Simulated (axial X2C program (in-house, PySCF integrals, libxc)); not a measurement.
Spin–orbit effects down a group: molecules with Br, PBE0

All values come from calculations with an in-house all-electron X2C program for linear molecules (integrals from PySCF), spin-free (one-electron X2C) or two-component (2c: spin–orbit coupling with atomic mean-field Coulomb and Gaunt terms, which also bring small scalar terms), in Dyall basis sets with cores contracted in-house; open shells are unrestricted.

Basis sets: At dyall-cv3z, Br dyall-cv3z, Cl dyall-av3z, F dyall-av3z, I dyall-cv3z.

| molecule | spin-free state | Re (Å) | ωe (cm⁻¹) | De (eV) | 2c state | Re 2c (Å) | ωe 2c (cm⁻¹) | De 2c (eV) |
| --- | --- | --- | --- | --- | --- | --- | --- | --- |
| BrF | M_S = 0, Λ = 0 | 1.753 | 701.0 | 2.66 | Ω = 0 | 1.756 | 696.1 | 2.57 |
| BrCl | M_S = 0, Λ = 0 | 2.136 | 458.0 | 2.40 | Ω = 0 | 2.139 | 455.1 | 2.30 |
| IBr | M_S = 0, Λ = 0 | 2.462 | 281.1 | 2.19 | Ω = 0 | 2.474 | 272.7 | 1.87 |
| AtBr | M_S = 0, Λ = 0 | 2.552 | 248.8 | 2.12 | Ω = 0 | 2.621 | 216.9 | 1.67 |

Task: Work out the shifts from the spin-free to the two-component result.

Result: 

```
molecule  2c state  ΔRe (Å)  Δωe (cm⁻¹)  ΔDe (eV)
     BrF     Ω = 0    0.003        -4.9     -0.09
    BrCl     Ω = 0    0.003        -2.9     -0.10
     IBr     Ω = 0    0.012        -8.4     -0.32
    AtBr     Ω = 0    0.069       -31.9     -0.45
```

Shifts of one unit in the last digit are rounding.

Each entry is the lowest single determinant of a limited PBE0 search at one distance. De goes to single-determinant-based atoms at the same level (for ions the charge split of lowest energy) and is withheld (n/a) where an atom does not fit its ground term or J level. Main or longest-lived isotopes. Some light 2c atoms are not at their ground J level, so De misses part of their lowering (0.04 eV or less). The functionals have no current term, which raises determinants with orbital currents.

Run times: 8 timed runs behind this (inputs of 2 atoms) took 1.8 to 14 s of wall time each (median 3.8 s), on one thread of Arm Neoverse V1 or Intel Xeon 6975P-C (Granite Rapids). The hosts were shared with other jobs.
